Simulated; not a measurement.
```yaml
crystal:
  periodic: [false, false, false]
  atoms:
    - {symbol: C, position_ang: [0.175108, 0.952473, -0.848694]}
    - {symbol: C, position_ang: [0.255956, -0.433647, -0.434453]}
    - {symbol: C, position_ang: [0.350046, -1.604001, -0.150062]}
    - {symbol: In, position_ang: [-0.754257, -1.023241, 2.390488]}
    - {symbol: H, position_ang: [0.557763, 1.058988, -1.867820]}
    - {symbol: H, position_ang: [-0.856935, 1.303838, -0.819094]}
    - {symbol: H, position_ang: [0.759357, 1.588338, -0.182520]}
    - {symbol: H, position_ang: [0.482401, -2.652309, -0.017293]}
    - {symbol: H, position_ang: [-0.881039, 0.763261, 1.912351]}
basis:
  gaussian: {orbitals: def2-SVPD, final_grid: {core_spheres: 1, valence_spheres: 1, degree: 5}}
hamiltonian: {xc: {name: r2SCAN}}
scf: {lower_state_search: light}
output: {forces: true}
```

```sh
$ dft run in.yaml --threads 2 --pin off --events-out ev --progress --plain --max-ram 4352MiB
```

Shortened log:

```
Functional definition: r2SCAN
1180 factors; their error is unknown
mean field evaluation 1: about -8354.3233 eV, gradient 5.0e1 eV
mean field evaluation 2: about -8329.5171 eV, gradient 9.8e1 eV
mean field evaluation 4: about -8361.0985 eV, gradient 1.3e1 eV
mean field evaluation 8: about -8325.5103 eV, gradient 6.1e1 eV
mean field evaluation 16: about -8332.8339 eV, gradient 4.2e-2 eV
mean field -8332.83388079 eV, -306.2259969215 hartree, gradient 7.0e-5 eV, S^2 0.000000; 0 other end points of the search recorded, 0 dependent functions left out
reference -8332.83397607 eV, -306.2260004229 hartree; 22, 22 occupied and 110, 110 virtual orbitals, 1180 factors
Total energy: -8332.83397607 eV, -306.2260004229 hartree
Atom 0 at     0.175108     0.952473    -0.848694 Å, force     0.214775   -11.428029     4.585691 eV/Å
Atom 1 at     0.255956    -0.433647    -0.434453 Å, force     2.118907   -11.079790    -0.420613 eV/Å
Atom 2 at     0.350046    -1.604001    -0.150062 Å, force    -2.598607    24.230515    -4.241721 eV/Å
Atom 3 at    -0.754257    -1.023241     2.390488 Å, force     0.302252    -3.292465     0.713381 eV/Å
Atom 4 at     0.557763     1.058988    -1.867820 Å, force    -1.486704    -0.604649     4.040193 eV/Å
Atom 5 at    -0.856935     1.303838    -0.819094 Å, force     5.894461    -2.591220     0.659628 eV/Å
Atom 6 at     0.759357     1.588338    -0.182520 Å, force    -3.715752    -4.284171    -3.129711 eV/Å
Atom 7 at     0.482401    -2.652309    -0.017293 Å, force    -0.735058     6.250984    -0.930112 eV/Å
Atom 8 at    -0.881039     0.763261     1.912351 Å, force     0.005725     2.798825    -1.276735 eV/Å
Dipole moment:     0.050311    -0.155233    -0.057594 e Å
```

Q: Something in this input is off. What?

A: The integration grid is far too coarse. The calculation finished and met its thresholds. The result belongs to that input, not to the molecule as meant.
